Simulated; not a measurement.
cis-[Mn(NH3)2(ox)2]- (C₄H₆MnN₂O₈⁻), relaxed as a quintet with UKS PBE-D4/def2-SVP, starting from the GFN2-xTB geometry. Force threshold 0.03 eV/Å.

Another isomer (quintet) lies 0.41 eV lower at PBE0-D4/def2-TZVP; other spin states weren't run for this one.

Start:

```xyz
21

C    -0.4438   -2.9833   -0.4268
C    -0.9409   -2.5038    1.0318
C    -0.1743    2.0314   -2.0210
C    -1.6849    2.0848   -1.4558
Mn   -0.2519   -0.1046   -0.2224
N     2.1125   -0.6492    0.4011
N     0.1231    1.5955    1.5770
O    -0.0390   -1.9956   -1.1060
O    -0.4500   -4.1632   -0.7130
O    -1.2117   -3.3037    1.9053
O    -0.9312   -1.2311    1.1027
O     0.4401    1.0254   -1.5360
O     0.2607    2.8969   -2.7545
O    -2.4521    2.9376   -1.8532
O    -1.8620    1.1957   -0.5734
H     2.7997    0.0877    0.3140
H     2.2342   -1.3073   -0.3625
H     2.2320   -1.1377    1.2794
H     0.7340    2.3684    1.3458
H     0.3443    1.2362    2.4961
H    -0.8389    1.9199    1.5713
```

```tsv
step	energy (eV)	largest force component (eV/Å)	SCF passes
1	-54877.7323	2.806	45
2	-54878.2078	1.534	31
3	-54878.3235	0.535	28
4	-54878.3638	0.245	24
5	-54878.3744	0.135	24
6	-54878.3794	0.084	25
7	-54878.3820	0.038	24
8	-54878.3836	0.022	25
9 (rejected)	-54878.3757	0.433	24
10	-54878.3842	0.021	24
11	-54878.3846	0.052	24
12	-54878.3850	0.031	25
13	-54878.3852	0.018	24
14	-54878.3854	0.018	24
```

Force components are those of the run's own axes.

End:

```csv
atom,x (Å),y (Å),z (Å)
C1,-0.472,-2.865,-0.344
C2,-0.938,-2.432,1.093
C3,-0.084,2.000,-2.000
C4,-1.556,2.006,-1.449
Mn5,-0.152,-0.064,-0.139
N6,2.066,-0.572,0.250
N7,0.023,1.457,1.597
O8,-0.049,-1.850,-1.063
O9,-0.493,-4.040,-0.689
O10,-1.306,-3.228,1.943
O11,-0.860,-1.121,1.281
O12,0.655,1.034,-1.471
O13,0.327,2.818,-2.810
O14,-2.378,2.824,-1.844
O15,-1.755,1.083,-0.535
H16,2.586,0.153,-0.261
H17,2.089,-1.428,-0.322
H18,2.523,-0.763,1.149
H19,0.761,2.149,1.774
H20,-0.129,0.884,2.438
H21,-0.858,1.955,1.403
```

By distances, no bond broke or formed. The bond that changes most is Mn5–N6, from 2.51 to 2.31 Å (atoms count from 1).

The force fell under the threshold at step 8, but the optimiser went on. No frequencies were taken in this run, so the end may be a saddle point.

Hardware: 2 threads of AMD EPYC 7R13 on a shared host and a share (18 GiB) of an NVIDIA H100 80GB HBM3. Wall time 59 s, peak host memory 0.92 GiB.
